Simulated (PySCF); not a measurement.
[Cr(NCH)6]3+: Cr(III) (d3), charge +3. The structure is a model geometry with rigid ligands and bond lengths from ionic radii, not a minimum; coordination octahedral, point group Oh, metal–donor distances 2.04 Å.

Method (PySCF 2.14, density fitting): CASSCF(3,5) with orbitals averaged over all microstates of the shell, strongly contracted NEVPT2 on the averaged canonical orbitals; basis x2c-TZVPall on the metal, x2c-SVPall elsewhere; spin-free X2C; gas phase; spin-orbit coupling by state interaction with the mean-field operator over all roots.

CASSCF energies above the lowest CASSCF root:

```csv
state,CASSCF / cm⁻¹
4A2g,0
4T2g,16980
2Eg,18895
2T1g,19860
4T1g,25881
2T2g,27560
2A1g,32566
2T2g,35404
2T1g,36439
2Eg,38640
4T1g,40344
2T1g,42628
2T2g,50278
2T1g,52669
2A2g,53069
2T2g,56174
2Eg,61133
2T1g,63638
2Eg,82257
2T2g,84154
```

Task: How does dynamic correlation (SC-NEVPT2) move these states?

Result: 
| state | NEVPT2 / cm⁻¹ | shift / cm⁻¹ |
| --- | --- | --- |
| 4A2g | 0 | 0 |
| 4T2g | 20222 | +3241 |
| 2Eg | 17112 | -1782 |
| 2T1g | 18088 | -1773 |
| 4T1g | 28764 | +2883 |
| 2T2g | 25495 | -2065 |
| 2A1g | 34193 | +1628 |
| 2T2g | 36979 | +1575 |
| 2T1g | 37756 | +1317 |
| 2Eg | 39183 | +543 |
| 4T1g | 43741 | +3397 |
| 2T1g | 43439 | +811 |
| 2T2g | 49826 | -452 |
| 2T1g | 57209 | +4540 |
| 2A2g | 50818 | -2252 |
| 2T2g | 57290 | +1115 |
| 2Eg | 61993 | +860 |
| 2T1g | 64711 | +1073 |
| 2Eg | 81633 | -624 |
| 2T2g | 80997 | -3157 |

NEVPT2 lifts 4T2g from 16980 to 20222 cm⁻¹; on the d shell alone it tends to overshoot states that fill the eg-type orbitals. NEVPT2 on the d shell alone tends to put d–d bands too high for such charged or covalently bound ions.

The PySCF run behind this (19 atoms in its input) took 49 s (wall time) on one thread of Intel Xeon 6975P-C, with a peak memory of 0.71 GiB. The host was shared, so the time is rough.
